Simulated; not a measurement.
Molecular dynamics of ClH$_{5}$MgOSi

The input (input.yaml):

```yaml
crystal:
  periodic: [false, false, false]
  atoms:
    - { symbol: Mg, position_ang: [-1.175023, -0.78755, -0.704398] }
    - { symbol: O, position_ang: [-0.987028, -1.044077, 1.147935] }
    - { symbol: Cl, position_ang: [-2.186431, -1.175954, -2.624038] }
    - { symbol: H, position_ang: [-0.059657, -0.231283, 0.843959] }
    - { symbol: Si, position_ang: [1.082205, 0.886491, -0.083414] }
    - { symbol: H, position_ang: [-1.164616, -1.381185, 2.035232] }
    - { symbol: H, position_ang: [2.047957, 0.308084, -1.073212] }
    - { symbol: H, position_ang: [1.879207, 1.261108, 1.12826] }
    - { symbol: H, position_ang: [0.563484, 2.164366, -0.670425] }
basis:
  gaussian: { orbitals: def2-SVP }
hamiltonian:
  xc: b3lyp
  dispersion: d4
md:
  timestep: 0.5
  n_steps: 200
  ensemble: nve
  temperature: 300.0
  initial_velocities: maxwell_boltzmann
  seed: 5409
```

Run as:

```bash
$ dft run input.yaml --threads 2 --pin off --max-ram 3072MiB --backend cpu --events-out ev --progress --plain --runs-dir out
```

It starts at the highest image of a converged band, a first-order saddle point between two minima.

Output, in part (step lines, the closing report, with atoms numbered from 0):

```
md step     0: t =     0.00 fs  T =   300.0 K  F+E_penalty+E_count = -27966.98073466 eV  E_kin = 0.271446 eV  conserved = -27966.70928867 eV  (25 SCF iters)
[... lines left out ...]
Total energy: -27967.65592671 eV, -1027.7923981486 hartree
Atom 0 at    -1.730499    -1.155670    -0.456738 Å, force    -0.049472    -0.070968     0.233541 eV/Å
Atom 1 at    -1.813564    -1.423358     1.332700 Å, force     0.498512     0.266270     0.016881 eV/Å
Atom 2 at    -2.046649    -1.132367    -2.624882 Å, force     0.005145     0.029838    -0.149340 eV/Å
Atom 3 at     2.900161     1.671330    -1.361677 Å, force    -0.666642    -0.730369     0.937510 eV/Å
Atom 4 at     1.776181     1.292798    -0.336066 Å, force    -0.914371     1.368977    -1.435977 eV/Å
Atom 5 at    -1.160223    -1.181584     2.005914 Å, force    -0.349689    -0.155157    -0.138333 eV/Å
Atom 6 at     0.934191     2.604851    -0.297327 Å, force     0.658283    -0.781151     0.425159 eV/Å
Atom 7 at     2.125630     0.720824     0.974954 Å, force     0.388295     0.148631     0.220676 eV/Å
Atom 8 at     0.727523     0.348300    -0.893135 Å, force     0.429941    -0.076071    -0.110116 eV/Å
Dipole moment:     0.585156     0.250573     0.342934 e Å
```

The steps, from the saved trajectory:

```csv
time (fs),T (K),potential energy less start (eV),conserved less start (meV/atom)
0.0,300,0.000,0.00
3.0,218,0.075,0.07
6.0,194,0.097,0.04
9.0,193,0.097,0.06
12.0,291,0.009,0.08
15.0,513,-0.193,-0.04
18.0,493,-0.174,0.08
21.0,595,-0.267,-0.06
24.0,493,-0.174,0.06
27.0,549,-0.225,0.06
30.0,793,-0.446,-0.02
33.0,912,-0.553,0.07
36.0,1114,-0.737,-0.05
39.0,1026,-0.656,0.04
42.0,995,-0.628,0.06
45.0,1105,-0.729,-0.03
48.0,1071,-0.697,0.09
51.0,1193,-0.809,-0.04
54.0,1105,-0.728,0.02
57.0,1013,-0.644,0.07
60.0,1096,-0.720,-0.04
63.0,987,-0.621,0.11
66.0,1146,-0.766,-0.03
69.0,1154,-0.773,0.01
72.0,1092,-0.716,0.07
75.0,1198,-0.813,-0.04
78.0,1099,-0.722,0.08
81.0,1152,-0.771,-0.01
84.0,1135,-0.755,0.02
87.0,1101,-0.724,0.07
90.0,1259,-0.868,-0.04
93.0,1185,-0.800,0.05
96.0,1132,-0.753,0.02
99.0,1081,-0.706,0.03
```

The run went to its last step. The conserved energy stayed within 0.12 meV per atom of its start (net change 0.055 meV per atom), so the integration is sound. The system heated up, since it started high on the potential surface and ran downhill. A run of 0.1 ps of so small a system gives no equilibrium averages. The orbitals stay closed-shell, which can raise the energy where a bond breaks towards radicals; this wasn't checked here.

The step under study would form Mg1–Si5, O2–H4 and break Mg1–O2, H4–Si5. These pairs go: Mg1–Si5 2.88 → 4.28 Å, O2–H4 1.27 → 6.25 Å, Mg1–O2 1.88 → 1.81 Å, H4–Si5 1.85 → 1.57 Å. In the last frame they stand as before the step (other bonds may differ from the relaxed reactants and products). Also parted: Mg1–H4 1.99 → 5.50 Å. It ends as ClHMgO + H4Si. Pairs count as bonded within 1.25 times the sum of covalent radii (0.12 Å more for H–H).

Last frame:

```xyz
9
Properties=species:S:1:pos:R:3
Mg -1.730 -1.156 -0.457
O -1.814 -1.423 1.333
Cl -2.047 -1.132 -2.625
H 2.900 1.671 -1.362
Si 1.776 1.293 -0.336
H -1.160 -1.182 2.006
H 0.934 2.605 -0.297
H 2.126 0.721 0.975
H 0.728 0.348 -0.893
```

Time of the run: 6.5 min on 2 threads of Arm Neoverse V2, on a shared host, peak memory 0.18 GiB.
